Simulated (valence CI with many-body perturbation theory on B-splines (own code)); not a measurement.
## At36+: E2, M1 decay

Method: relativistic CI+MBPT: three valence electrons over a frozen Dirac-Fock core [Kr] 4d10, a basis of 7 s, 7 p, 7 d, 7 f, 4 g, 2 h functions for each j, with the one-electron correlation potential Σ1, the two-electron term Σ2, the three-electron term Σ3, Breit, model QED; selected CI, second order for the rest, scaled by the run's own slope (own B-spline code, finite nucleus).

The last digits are not significant, and no measured levels were compared; by estimate large intervals hold to a few tenths of a per cent, small ones and those within an open d or f shell to about a per cent. Excitations out of the core, of the other parity, are not computed and may begin above about 211 eV (a cautious bound); beyond it only levels of the ground parity were kept, without lifetimes.

Lines 51 to 100 of 120 in falling wavelength, among levels below 211.41 eV, chosen from the decays that carry over 1 % of a level's rate. Wavelengths and rates use the calculated energies. Electric multipoles are in the length gauge, E1 and E2 with the static RPA response of the core. Weak lines are less certain than strong ones. Lines between different terms over intervals too small for the method are left out, as are lines whose strength nearly cancels. Where a level lies close to another of its J and parity, the split of strength between their lines is uncertain.

Levels are named by their leading jj configuration (3d3/2^4 stands for four electrons in 3d with j = 3/2), which in mixed levels can hold well under half, so a name can repeat and another be missing. Letters in brackets count levels of one name in rising energy.

```tsv
λ vac (nm)	Upper	Lower	Type	A (s⁻¹)	Branch %
141.5	(4f5/2 4f7/2^2) J=5/2 [a]	(4f5/2^2 4f7/2) J=7/2 [b]	M1	7.21e+02	10.2
140.8	(4f7/2^3) J=9/2	(4f5/2 4f7/2^2) J=7/2 [a]	M1	4.76e+03	38.4
136.9	(4f5/2 4f7/2^2) J=13/2 [b]	(4f5/2^2 4f7/2) J=11/2 [b]	M1	1.24e+03	30.7
134.0	(4f7/2^3) J=9/2	(4f5/2 4f7/2^2) J=9/2 [a]	M1	2.54e+03	20.5
133.5	(4f5/2 4f7/2^2) J=3/2 [b]	(4f5/2^2 4f7/2) J=5/2 [b]	M1	1.33e+03	10.1
130.4	(4f5/2 4f7/2^2) J=15/2	(4f5/2^2 4f7/2) J=13/2	M1	3.72e+03	61.2
130.3	(4f5/2^3) J=5/2	(4f5/2^3) J=9/2	E2	1.06e+00	1.4
129.6	(4f5/2 4f7/2^2) J=3/2 [b]	(4f5/2^2 4f7/2) J=3/2 [b]	M1	3.52e+03	26.7
128.2	(4f5/2 4f7/2^2) J=3/2 [b]	(4f5/2^2 4f7/2) J=1/2	M1	5.37e+03	40.7
127.9	(4f5/2 4f7/2^2) J=3/2 [a]	(4f5/2^2 4f7/2) J=3/2 [a]	M1	7.48e+03	80.3
127.1	(4f5/2 4f7/2^2) J=9/2 [b]	(4f5/2^2 4f7/2) J=7/2 [b]	M1	5.07e+03	63.7
125.7	(4f5/2 4f7/2^2) J=3/2 [a]	(4f5/2^2 4f7/2) J=5/2 [a]	M1	1.20e+03	12.8
123.3	(4f5/2 4f7/2^2) J=9/2 [a]	(4f5/2^2 4f7/2) J=9/2 [a]	M1	5.71e+03	56.3
121.6	(4f5/2 4f7/2^2) J=11/2 [a]	(4f5/2^2 4f7/2) J=13/2	M1	7.58e+02	13.2
119.0	(4f5/2^2 4f7/2) J=11/2 [b]	(4f5/2^2 4f7/2) J=11/2 [a]	M1	4.61e+02	27.9
118.1	(4f5/2 4f7/2^2) J=7/2 [a]	(4f5/2^2 4f7/2) J=9/2 [a]	M1	1.17e+02	1.3
117.9	(4f5/2 4f7/2^2) J=7/2 [b]	(4f5/2^2 4f7/2) J=7/2 [b]	M1	4.34e+02	11.0
114.8	(4f5/2 4f7/2^2) J=5/2 [b]	(4f5/2^2 4f7/2) J=5/2 [b]	M1	6.26e+03	34.2
113.3	(4f5/2^2 4f7/2) J=9/2 [a]	(4f5/2^3) J=9/2	M1	5.35e+03	97.1
112.4	(4f5/2 4f7/2^2) J=13/2 [a]	(4f5/2^2 4f7/2) J=11/2 [a]	M1	1.07e+04	90.6
112.1	(4f5/2 4f7/2^2) J=5/2 [a]	(4f5/2^2 4f7/2) J=7/2 [a]	M1	2.58e+03	36.4
111.8	(4f5/2 4f7/2^2) J=5/2 [b]	(4f5/2^2 4f7/2) J=3/2 [b]	M1	3.13e+03	17.2
111.5	(4f5/2^2 4f7/2) J=9/2 [b]	(4f5/2^2 4f7/2) J=11/2 [a]	M1	2.56e+02	10.6
111.3	(4f5/2 4f7/2^2) J=11/2 [a]	(4f5/2^2 4f7/2) J=9/2 [a]	M1	3.45e+03	59.8
110.6	(4f5/2 4f7/2^2) J=5/2 [a]	(4f5/2^2 4f7/2) J=3/2 [a]	M1	2.09e+03	29.4
109.5	(4f7/2^3) J=15/2	(4f5/2 4f7/2^2) J=13/2 [a]	M1	9.12e+03	67.5
108.9	(4f5/2 4f7/2^2) J=5/2 [a]	(4f5/2^2 4f7/2) J=5/2 [a]	M1	8.65e+02	12.2
105.5	(4f7/2^3) J=9/2	(4f5/2^2 4f7/2) J=9/2 [b]	M1	2.04e+03	16.4
104.7	(4f5/2^2 4f7/2) J=1/2	(4f5/2^3) J=3/2	M1	3.91e+03	92.2
104.1	(4f5/2 4f7/2^2) J=13/2 [b]	(4f5/2^2 4f7/2) J=15/2	M1	7.96e+02	19.7
103.8	(4f5/2^2 4f7/2) J=3/2 [b]	(4f5/2^3) J=3/2	M1	2.40e+02	9.1
102.9	(4f5/2 4f7/2^2) J=9/2 [b]	(4f5/2^2 4f7/2) J=7/2 [a]	M1	1.19e+02	1.5
101.4	(4f5/2^2 4f7/2) J=5/2 [b]	(4f5/2^3) J=3/2	M1	2.40e+03	48.9
101.1	(4f5/2^2 4f7/2) J=7/2 [c]	(4f5/2 4f7/2^2) J=7/2 [a]	M1	5.83e+02	8.4
99.49	(4f7/2^3) J=9/2	(4f5/2^2 4f7/2) J=11/2 [b]	M1	1.36e+03	11.0
98.14	(4f5/2 4f7/2^2) J=17/2	(4f5/2^2 4f7/2) J=15/2	M1	2.81e+03	77.3
96.78	(4f5/2 4f7/2^2) J=7/2 [b]	(4f5/2^2 4f7/2) J=7/2 [a]	M1	8.13e+01	2.1
96.23	(4f5/2 4f7/2^2) J=1/2	(4f5/2^2 4f7/2) J=3/2 [a]	M1	7.27e+02	12.9
94.34	(4f5/2 4f7/2^2) J=7/2 [b]	(4f5/2^2 4f7/2) J=5/2 [a]	M1	6.56e+01	1.7
93.47	(4f5/2^2 4f7/2) J=7/2 [a]	(4f5/2^3) J=9/2	M1	1.07e+03	92.6
91.75	(4f5/2 4f7/2^2) J=5/2 [b]	(4f5/2^2 4f7/2) J=7/2 [b]	M1	3.67e+03	20.1
90.99	(4f5/2 4f7/2^2) J=9/2 [a]	(4f5/2^2 4f7/2) J=11/2 [a]	M1	1.43e+03	14.1
90.39	(4f5/2 4f7/2^2) J=11/2 [b]	(4f5/2^2 4f7/2) J=13/2	M1	4.97e+02	9.0
84.78	(4f5/2 4f7/2^2) J=3/2 [b]	(4f5/2^2 4f7/2) J=5/2 [a]	M1	2.33e+03	17.7
84.58	(4f5/2 4f7/2^2) J=11/2 [b]	(4f5/2^2 4f7/2) J=9/2 [a]	M1	4.63e+02	8.4
84.37	(4f7/2^3) J=9/2	(4f5/2^2 4f7/2) J=7/2 [b]	M1	3.70e+02	3.0
84.30	(4f5/2 4f7/2^2) J=11/2 [a]	(4f5/2^2 4f7/2) J=11/2 [a]	M1	1.30e+03	22.5
83.74	(4f5/2 4f7/2^2) J=5/2 [a]	(4f5/2^3) J=5/2	M1	7.22e+01	1.0
82.86	(4f5/2 4f7/2^2) J=13/2 [b]	(4f5/2^2 4f7/2) J=13/2	M1	1.24e+03	30.7
81.54	(4f5/2^2 4f7/2) J=7/2 [c]	(4f5/2^2 4f7/2) J=9/2 [b]	M1	1.20e+03	17.2
```

Time and hardware: the run behind this took 68 s on one thread of Intel Xeon at 2.3 GHz. The host was shared with other jobs.
